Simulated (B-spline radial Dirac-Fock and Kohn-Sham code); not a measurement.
Magnetic form factor of the 6d shell of Md

System: the Md atom, [Rn] 5f12 6d1 7s2 (not the ground configuration).

Calculated with a B-spline atomic structure program, using configuration-average Dirac-Fock orbitals. ⟨j_K⟩ is the integral of the 6d radial density with the spherical Bessel function j_K(4πsr), s = sin θ/λ.

```
s (Å⁻¹)     ⟨j0⟩     ⟨j2⟩     ⟨j4⟩
      0   1.0000   0.0000   0.0000
   0.05   0.8044   0.0736   0.0033
    0.1   0.4434   0.1772   0.0286
   0.15   0.1774   0.2044   0.0665
    0.2   0.0404   0.1747   0.0920
   0.25  -0.0139   0.1271   0.0993
    0.3  -0.0265   0.0824   0.0935
   0.35  -0.0216   0.0477   0.0806
    0.4  -0.0116   0.0236   0.0652
   0.45  -0.0020   0.0085   0.0500
    0.5   0.0051   0.0002   0.0364
    0.6   0.0110  -0.0042   0.0162
    0.7   0.0097  -0.0014   0.0048
    0.8   0.0058   0.0023  -0.0001
    0.9   0.0022   0.0047  -0.0012
      1  -0.0002   0.0054  -0.0003
    1.1  -0.0012   0.0049   0.0010
    1.2  -0.0012   0.0038   0.0022
    1.4   0.0001   0.0013   0.0032
    1.6   0.0014  -0.0001   0.0027
```

Radial moments of the shell: ⟨r²⟩ = 12.18, ⟨r⁴⟩ = 319.2, ⟨r⁶⟩ = 15590 in powers of bohr.
